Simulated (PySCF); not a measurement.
Isomers of C6H4N2O, mass 120.032 u with the commonest isotopes. Method: PBE0/pcSseg-1 in PySCF (dipole) on a GFN2-xTB geometry, gas phase. One conformer each, none proved a minimum here; rigid rotors.

Task: Order these by radius of gyration √(Σ m r²/M), largest first.
A. `[CH2:1]=[N:2][c:3]1[o:4][cH:5][cH:6][c:7]1[C:8]#[N:9]` with C1–N2–C3–O4 0°
B. `[CH2:1]=[C:2]([C:3]#[C:4][C:5]#[N:6])[NH:7][CH:8]=[O:9]` with C1–C2–N7–C8 179°, C2–N7–C8–O9 0°
C. `N#Cc1ccc[n+]([O-])c1`
D. `[CH:1]#[C:2][C:3](=[O:4])/[N:5]=[C:6](/[CH3:7])[C:8]#[N:9]` with C2–C3–N5–C6 -101°

Result: B (2.381 Å), D (2.203 Å), C (2.118 Å), A (2.066 Å).

Task: Order these by rotational constant B, largest first.
A. `[CH2:1]=[C:2]([C:3]#[C:4][C:5]#[N:6])[NH:7][CH:8]=[O:9]` with C1–C2–N7–C8 179°, C2–N7–C8–O9 0°
B. `N#Cc1ccc[n+]([O-])c1`
C. `[CH2:1]=[N:2][c:3]1[o:4][cH:5][cH:6][c:7]1[C:8]#[N:9]` with C1–N2–C3–O4 0°
D. `[CH:1]#[C:2][C:3](=[O:4])/[N:5]=[C:6](/[CH3:7])[C:8]#[N:9]` with C2–C3–N5–C6 -101°

Result: C (1667 MHz), B (1266 MHz), D (1081 MHz), A (1005 MHz).

Task: Order these by rotational constant A, largest first.
A. `[CH2:1]=[C:2]([C:3]#[C:4][C:5]#[N:6])[NH:7][CH:8]=[O:9]` with C1–C2–N7–C8 179°, C2–N7–C8–O9 0°
B. `N#Cc1ccc[n+]([O-])c1`
C. `[CH2:1]=[N:2][c:3]1[o:4][cH:5][cH:6][c:7]1[C:8]#[N:9]` with C1–N2–C3–O4 0°

Result: B (3622 MHz), A (2844 MHz), C (2414 MHz).

```json
{"SMILES": "C=C(C#CC#N)NC=O", "point group": "Cs", "Ia (u·Å²)": "177.70", "Ib (u·Å²)": "502.70", "Ic (u·Å²)": "680.40", "κ": "-0.75", "μa (D)": "7.36", "μb (D)": "2.77", "μc (D)": "0.01"}
{"SMILES": "C=Nc1occc1C#N", "point group": "Cs", "Ia (u·Å²)": "209.37", "Ib (u·Å²)": "303.20", "Ic (u·Å²)": "512.57", "κ": "-0.05", "μa (D)": "4.49", "μb (D)": "3.20", "μc (D)": "0.01"}
{"SMILES": "C#CC(=O)/N=C(/C)C#N", "point group": "C1", "Ia (u·Å²)": "206.64", "Ib (u·Å²)": "467.63", "Ic (u·Å²)": "491.07", "κ": "-0.93", "μa (D)": "1.16", "μb (D)": "3.01", "μc (D)": "3.21"}
{"SMILES": "N#Cc1ccc[n+]([O-])c1", "point group": "Cs", "Ia (u·Å²)": "139.55", "Ib (u·Å²)": "399.09", "Ic (u·Å²)": "538.64", "κ": "-0.76", "μa (D)": "1.39", "μb (D)": "3.86", "μc (D)": "0.00"}
```

Time and hardware: 4 timed runs behind this (PBE0/pcSseg-1 NMR shielding; inputs of 13 atoms) needed 22 to 99 s of wall time each, on one thread of various Arm Neoverse and Intel Xeon processors. The hosts were shared with other jobs, which can slow a run.
